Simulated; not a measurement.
All-electron atom: Db II in [Rn] 5f14 6d1 7s2 7p1 (not the ground configuration). Calculated with a radial shooting solver on a logarithmic mesh with Libxc functionals: scalar-relativistic Kohn-Sham, PBE, spin-unpolarised, spherical densities, finite nucleus; Fermi nuclear charge, rms radius 5.96 fm (estimated from 0.836 A^(1/3) + 0.57 fm).

Normalised radial functions P(r) = r R(r), r in bohr:

```
   r/bohr * 7p (the largest magnitude, 0.588, reaches the edge; | marks zero)
0.0007768                             *
  0.00107                             *
 0.001473                             *
 0.002045                             *
 0.002816                             *
 0.003879                             *
 0.005384                             |*
 0.007415                             |*
  0.01029                             | *
  0.01418                             | *
  0.01952                             |  *
   0.0271                             |  *
  0.03732                             | *
   0.0518                             *
  0.07134                          *  |
  0.09825                         *   |
   0.1364                             *
   0.1878                             |    *
   0.2587                             |   *
   0.3591                          *  |
   0.4945                     *       |
   0.6864                             *
   0.9453                             |          *
    1.302                             |          *
    1.807                         *   |
    2.489         *                   |
    3.427  *                          |
    4.758        *                    |
    6.552                   *         |
    9.095                           * |
    12.53                             *
```

7p: eigenvalue -7.814 eV, 5 radial nodes at r = 0.0497, 0.140, 0.316, 0.680, 1.68 bohr, <r> = 3.91 bohr, 90 % of the charge inside 5.68 bohr.

Time and hardware: the calculation behind this needed 0.27 s of wall time on one thread (processor not recorded).
